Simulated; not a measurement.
The fermium ion Fm6+, configuration [Rn] 5f8 (the NIST ground configuration). Calculated with a radial shooting solver on a logarithmic mesh with Libxc functionals: scalar-relativistic Kohn-Sham, SCAN, spin-polarised, spherical densities, finite nucleus; open shells are filled with parallel spins first (spin-orbit coupling, left out, can overturn this in heavy ions); meta-GGA in the generalised Kohn-Sham scheme; Fermi nuclear charge, rms radius 5.89 fm (estimated from 0.836 A^(1/3) + 0.57 fm).

Unscreened Slater integrals over Kohn-Sham orbitals (eV). They are taken over the spin-up orbitals.

integral    value
F0(5f,5f)  25.624
F2(5f,5f)  13.032
F4(5f,5f)  8.6295
F6(5f,5f)  6.3822
F0(5f,6p)  19.610
F2(5f,6p)  8.5011
G2(5f,6p)  4.8350
G4(5f,6p)  3.7349
F0(5f,6s)  22.305
G3(5f,6s)  6.4777
F0(6p,6p)  17.129
F2(6p,6p)  9.5054
F0(6p,6s)  18.501
G1(6p,6s)  11.581
F0(6s,6s)  20.495

Derived for the open shells (J is the average intra-shell exchange parameter used in DFT+U). 5f: F4/F2 = 0.662, F6/F2 = 0.490, J = (286 F2 + 195 F4 + 250 F6)/6435 = 1.089 eV.

The run behind this took 0.35 s of wall time on one thread (processor not recorded).
